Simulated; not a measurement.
Reactions of CH₇AlBFGe, SMILES `[CH3][AlH][B](F)[GeH3]`.

Calculated with an electronic-structure code (gas phase, PBE0-D4/def2-TZVP geometries, no zero-point term in ΔE). CBS: MP2 limit from def2 TZ/QZ plus the TZ coupled-cluster correction, frozen cores. This one scheme is used for every species, atoms too. Functionals use def2-TZVPP. No spin–orbit coupling; open shells (•) take unrestricted orbitals. Spin–orbit coupling would lower the free atoms: a little for Al, B, C, F; clearly for Ge. Elements past krypton have def2 core potentials. Bonds to Ge, Te are less sure, by a few kJ/mol each and by 10 to 20 or more in all where they break to atoms, as the def2 sets lack core-valence functions. Scalar relativity is left out up to krypton. One conformer a species, not always the lowest. Close contacts that the SMILES don't draw, and that count in the energies: S···Al 2.50 Å in `[CH3][AlH][CH2]S`; Te···Al 2.86 Å in `[CH3][AlH][CH2][TeH]`.

```json
{"reaction": "`[CH3][AlH][B](F)[GeH3]` + `CCS` → `[CH3][AlH][CH2]S` + `C[B](F)[GeH3]`", "CCSD(T)/CBS(def2) (kcal/mol)": "-27.2"}
{"reaction": "`[CH3][AlH][B](F)[GeH3]` → `FC[BH][GeH2][AlH2]`", "CCSD(T)/CBS(def2) (kcal/mol)": "36.2"}
{"reaction": "`[CH3][AlH][B](F)[GeH3]` + `ClCCCl` → `[CH3][AlH][CH2]CCl` + `F[B](Cl)[GeH3]`", "CCSD(T)/CBS(def2) (kcal/mol)": "-46.8"}
{"reaction": "`[CH3][AlH][B](F)[GeH3]` + `CC=N` → `[CH3][AlH][CH]=N` + `C[B](F)[GeH3]`", "CCSD(T)/CBS(def2) (kcal/mol)": "-16.2"}
{"reaction": "`[CH3][AlH][B](F)[GeH3]` + CH₄ → `C[B](F)[GeH3]` + `[CH3][AlH2]`", "CCSD(T)/CBS(def2) (kcal/mol)": "-11.2"}
{"reaction": "`[CH3][AlH][B](F)[GeH3]` + CH₄ → `[CH3][AlH][B](C)F` + GeH₄", "CCSD(T)/CBS(def2) (kcal/mol)": "?"}
{"reaction": "`[CH3][AlH][B](F)[GeH3]` + `C=C(C)Cl` → `F[B](Cl)[GeH3]` + `C=[C](C)[AlH][CH3]`", "CCSD(T)/CBS(def2) (kcal/mol)": "?"}
{"reaction": "`[CH3][AlH][B](F)[GeH3]` + H₂O → `O[B](F)[GeH3]` + `[CH3][AlH2]`", "CCSD(T)/CBS(def2) (kcal/mol)": "-44.8"}
{"reaction": "`[CH3][AlH][B](F)[GeH3]` + `ClC[TeH]` → `[CH3][AlH][CH2][TeH]` + `F[B](Cl)[GeH3]`", "CCSD(T)/CBS(def2) (kcal/mol)": "?"}
{"reaction": "`[CH3][AlH][B](F)[GeH3]` → Al• + B• + C• + F• + Ge• + 7 H•", "CCSD(T)/CBS(def2) (kcal/mol)": "920.5"}
```

(1) Fill in the missing values. (An estimate is asked.)

Largest T1 diagnostic: 0.018, for Al•.

## Answers

(1) The calculation gave: `[CH3][AlH][B](F)[GeH3]` + CH₄ → `[CH3][AlH][B](C)F` + GeH₄: -4.0 kcal/mol; `[CH3][AlH][B](F)[GeH3]` + `C=C(C)Cl` → `F[B](Cl)[GeH3]` + `C=[C](C)[AlH][CH3]`: -45.7 kcal/mol; `[CH3][AlH][B](F)[GeH3]` + `ClC[TeH]` → `[CH3][AlH][CH2][TeH]` + `F[B](Cl)[GeH3]`: -60.1 kcal/mol.

Wall times of runs on species here (3 to 14 atoms): PBE0-D4/def2-TZVPP single point (20 runs), 0.2 to 5 s each on 2 to 4 threads; PBE0-D4/def2-TZVP relaxation (20 runs), 0.8 s to 3.7 min each on 2 to 4 threads; PBE0-D4/def2-TZVP vibrational analysis (13 runs), 0.8 s to 3.6 min each on 2 to 4 threads; CCSD(T)/def2-TZVPP single point (20 runs), 0.3 s to 8 min each on 2 to 4 threads, plus one NVIDIA H100 GPU for one of the runs. They ran on various AMD EPYC, Arm Neoverse and Intel Xeon processors (where recorded). Some hosts and some GPUs were shared, so the times are rough. The program was a development build.
